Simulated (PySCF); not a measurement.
Isomers C$_{5}$H$_{9}$OPSi:

A. `C=CO[Si@@H](P)C#CC`
B. `P[Si@@H](C#CC(C)=O)C`
C. `InChI=1S/C5H9OPSi/c1-4-2-3-6-5(4)8-7/h2-3H,7-8H2,1H3`
D. `CC1=C[P@@H](=O)C([SiH3])=C1`
E. `CP([SiH3])c1ccco1`

Spectrum 1. ¹H NMR (500 MHz, computed): δ 4.78 (m, 1H), 2.34 (s, 3H), 1.38 (m, 2H), 0.48 (m, 3H). ¹³C{¹H} NMR (computed): δ 187.2 (C), 111.5 (C), 101.8 (C), 36.6 (CH3), -1.6 (CH3).

Spectrum 2. ¹H NMR (500 MHz, computed): δ 7.64 (m, 1H), 7.00 (m, 1H), 6.31 (m, 1H), 4.43 (m, 3H), 2.10 (s, 3H). ¹³C{¹H} NMR (computed): δ 159.8 (CH), 159.7 (C), 145.5 (C), 135.5 (CH), 21.7 (CH3).

Spectrum 3. ¹H NMR (500 MHz, computed): δ 7.66 (m, 1H), 6.65 (m, 1H), 6.50 (m, 1H), 4.00 (m, 3H), 1.52 (m, 3H). ¹³C{¹H} NMR (computed): δ 161.0 (C), 150.4 (CH), 118.1 (CH), 118.0 (CH), 7.4 (CH3).

Spectrum 4. ¹H NMR (500 MHz, computed): δ 7.69 (m, 1H), 6.60 (m, 1H), 5.10 (m, 2H), 2.55 (s, 3H), 1.17 (m, 2H). ¹³C{¹H} NMR (computed): δ 153.6 (CH), 147.9 (C), 143.1 (C), 120.0 (CH), 13.8 (CH3).

Spectrum 5. ¹H NMR (500 MHz, computed): δ 6.66 (m, 1H), 5.76 (m, 1H), 4.86 (m, 1H), 4.53 (m, 1H), 2.09 (s, 3H), 1.12 (m, 2H). ¹³C{¹H} NMR (computed): δ 152.3 (CH), 116.2 (C), 100.8 (CH2), 85.2 (C), 5.9 (CH3).

Theory: PBE0/pcSseg-1 with gauge-including orbitals, geometry: GFN2-xTB, in PySCF 2.14 (fast rotation and ring inversion assumed for equivalent nuclei, gas phase, relativity neglected, a single conformation).

Referencing at the same level of theory: ¹H and ¹³C vs TMS. Splittings of carbon signals by F and P are missing where no couplings were computed. Where no couplings were computed, multiplicities follow the n + 1 count of equivalent neighbours, and m marks all less simple cases (inequivalent or close neighbours, rings, F or P nearby). Shifts are as computed. Against solution values, carbons near 30 ppm lie about +3 ppm off and those near 130 ppm about +5 ppm. Of 1309 compounds with measured shifts, 239 miss one by over three times the rms of a fit or turn the order of signals round; such compounds aren't used in these exercises.

Task: Which spectrum belongs to which compound?

Result: 1–B, 2–D, 3–E, 4–C, 5–A.

- Spectrum 1 (B): 5 ¹³C signals; δC 101.8 is an alkyne carbon; δC 36.6 is a methyl carbon α to a carbonyl.
- Spectrum 2 (D): 5 ¹³C signals; δC 159.8 is an alkene CH; δC 159.7 is a fully substituted alkene carbon.
- Spectrum 3 (E): 5 ¹³C signals; δH 7.66 is the hydrogen on an aromatic CH next to the ring oxygen; δH 6.65 is the hydrogen on an aromatic CH.
- Spectrum 4 (C): 5 ¹³C signals; δC 13.8 is a methyl carbon on an aromatic ring; δH 7.69 is the hydrogen on an aromatic CH next to the ring oxygen.
- Spectrum 5 (A): 5 ¹³C signals; δC 152.3 is an alkene carbon bearing oxygen; δC 100.8 is a β carbon of an enol-ether or enamine type C=C.

Run times: 5 timed runs behind this (PBE0/pcSseg-1 NMR shielding; inputs of 17 atoms) needed 26 to 93 s of wall time each (median 62 s), on one thread of Arm Neoverse N1 or Arm Neoverse V2 (where recorded). Some hosts were shared, so the times are rough.
